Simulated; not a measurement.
Results of a calculation; reference values are marked as such.
Mean orbital radii <r> (bohr) of neutral bohrium, [Rn] 5f14 6d5 7s2, at several levels of relativity; Dirac values are averaged over j with weights 2j + 1. Spin-unpolarised spherical Kohn-Sham, PBEsol, point nucleus unless stated (finite: rms radius 5.9733 fm), a radial shooting solver on a logarithmic mesh with Libxc functionals. A level marked "c x" has the speed of light scaled by that factor and shares open shells by 2j + 1; other Dirac levels either fill j = l - 1/2 first or share by 2j + 1.

\begin{tabular}{lrrrrr}
shell & non-rel. & scalar-rel., finite nucleus & Dirac, c x 1.25 & Dirac, c x 2 & change of magnitude, last against first (%) \\ \hline
4p & 0.2979 & 0.2758 & 0.2822 & 0.2920 & -1.98 \\
4d & 0.2895 & 0.2847 & 0.2863 & 0.2882 & -0.47 \\
4f & 0.2686 & 0.2720 & 0.2708 & 0.2693 & +0.27 \\
5s & 0.5955 & 0.4965 & 0.5362 & 0.5737 & -3.67 \\
5p & 0.6122 & 0.5696 & 0.5824 & 0.6009 & -1.84 \\
5d & 0.6541 & 0.6490 & 0.6510 & 0.6526 & -0.23 \\
6s & 1.300 & 1.052 & 1.153 & 1.246 & -4.16 \\
5f & 0.7880 & 0.8305 & 0.8144 & 0.7972 & +1.17 \\
6p & 1.435 & 1.331 & 1.363 & 1.408 & -1.88 \\
6d & 2.043 & 2.208 & 2.141 & 2.076 & +1.62 \\
7s & 3.708 & 2.875 & 3.215 & 3.530 & -4.81 \\
7p (empty) & 5.033 & 4.976 & 4.928 & 4.992 & -0.82 \\
\end{tabular}

Run times: 4 timed runs behind this took 0.23 to 0.34 s of wall time each, on one thread (processor not recorded).
